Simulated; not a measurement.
`O[SiH2][SiH](O)[SiH3]` + `FC1BN1` → `[SiH3]C1BN1` + `O[SiH2][SiH](O)F`  (redistribution)

Program: an electronic-structure code. Geometries: PBE0-D4/def2-TZVP. ΔE: electronic, gas phase. CCSD(T)/CBS adds triple-zeta CCSD(T) − MP2 to the extrapolated MP2 energy (def2 sets, frozen cores). DFT in def2-TZVPP. B3LYP here is the variant with VWN-RPA as its local correlation; programs differ in this. One conformer a species, not always the lowest.

```csv
level,ΔE (kJ/mol),difference from CCSD(T)/CBS
PBE-D4,-169.1,34.4
PBE0-D4,-177.8,25.7
B3LYP-D4,-190.5,13.0
ωB97X-V,-189.2,14.3
ωB97M-V,-198.8,4.7
PBE0,-178.6,24.9
SCS-MP2/def2-TZVPP,-212.0,-8.5
CCSD(T)/def2-TZVPP,-199.4,4.1
MP2/CBS(def2),-218.7,-15.2
CCSD/CBS(def2),-205.7,-2.2
CCSD(T)/CBS,-203.5,0
```

Largest T1 diagnostic among the species: 0.014.

From PBE to PBE0 (25 % exact exchange), in def2-TZVPP and without D4, ΔE moves by −8.9 kJ/mol.

CCSD(T)/CBS has its own doubt, a few kJ/mol and more with outer-core shells, so smaller differences from it don't rank the levels.

Wall times of runs on species here: PBE0-D4/def2-TZVP vibrational analysis (3 runs), 60 s to 2.4 min each. They ran on 2 to 4 threads of Arm Neoverse V1 or Arm Neoverse V2 (where recorded). Some shared hosts; development build.
